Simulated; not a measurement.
Ne6+, 4 electrons, occupied as [He] 2s2 (the NIST ground configuration).

Method: non-relativistic Kohn-Sham, LDA (Slater exchange, Perdew-Wang correlation), spin-polarised, spherical densities, point nucleus; computed with a radial shooting solver on a logarithmic mesh with Libxc functionals.

Energy parts (Ry):
| part | energy |
|---|---|
| total | -218.97450 |
| kinetic | 218.51330 |
| electron-nucleus | -466.75700 |
| Hartree | 43.14717 |
| exchange-correlation | -13.87797 |

Orbitals (lengths in bohr, moments of r in powers of bohr; <r^-3> diverges for s and p1/2; r(max) is where P^2 peaks; r(90%) holds 90 % of the orbital's charge):
orbital,occ.,eigenvalue (Ry),<1/r>,<r^-3>,r(90%),r(max)
1s,2,-76.07830,9.599,-,0.282,0.1032
2s,2,-14.07149,2.070,-,1.09,0.6029

The highest occupied level is 2s at -191.45 eV. The electron density at the nucleus is 639.5 e/bohr^3. Virial ratio -V/T = 2.00211. Summed over all electrons, <r^2> = 1.251 bohr^2, which gives a Langevin (diamagnetic) susceptibility term of -0.991 x 10^-6 cm^3/mol. For comparison, the ionisation energy in NIST's Atomic Spectra Database is 207.27 eV (measured). In exact Kohn-Sham theory the highest level is minus the ionisation energy, but local and semilocal functionals leave it too shallow, through self-interaction and a potential that decays too fast; potentials with the right tail come closer.

Run on one thread of a shared host, so times are rough (Intel(R) Xeon(R) Platinum 8488C): 0.04 s of CPU time, 0.04 s wall, 13 iterations on 2476 mesh points.
